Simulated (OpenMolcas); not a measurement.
**How basis sets differ on CH8BNSi (SMILES BN(C)[SiH3])**

CH8BNSi has 12 atoms, charge 0, and is taken as a singlet. As SMILES, `BN(C)[SiH3]`. Geometry: relaxed at PBE0-D4/def2-TZVP.

Quantity: the dipole moment, in D. The values are calculated.

| level | kind | program | value (D) | CPU time |
| --- | --- | --- | --- | --- |
| HF/ANO-R0 (sfX2C) | Hartree–Fock | OpenMolcas | 2.18 | 5.1 s |
| HF/ANO-RCC-MB (DKH2) | Hartree–Fock | OpenMolcas | 1.79 | 2.5 s |
| HF/STO-3G | Hartree–Fock | OpenMolcas | 1.70 | 3.1 s |
| HF/3-21G | Hartree–Fock | OpenMolcas | 1.54 | 4 s |
| HF/6-31G (RICD fitting) | Hartree–Fock | OpenMolcas | 1.38 | 2.2 s |
| HF/6-31G* (spherical functions) | Hartree–Fock | OpenMolcas | 1.27 | 9.1 s |

The values span 1.27 to 2.18 D. Magnitudes only. Sets without polarisation functions give poor dipoles. CPU times are rough (shared hosts, several kinds of processor and program).

Hardware for the timed runs behind this: one thread of various AMD EPYC and Intel Xeon processors. The machines were shared with other jobs.
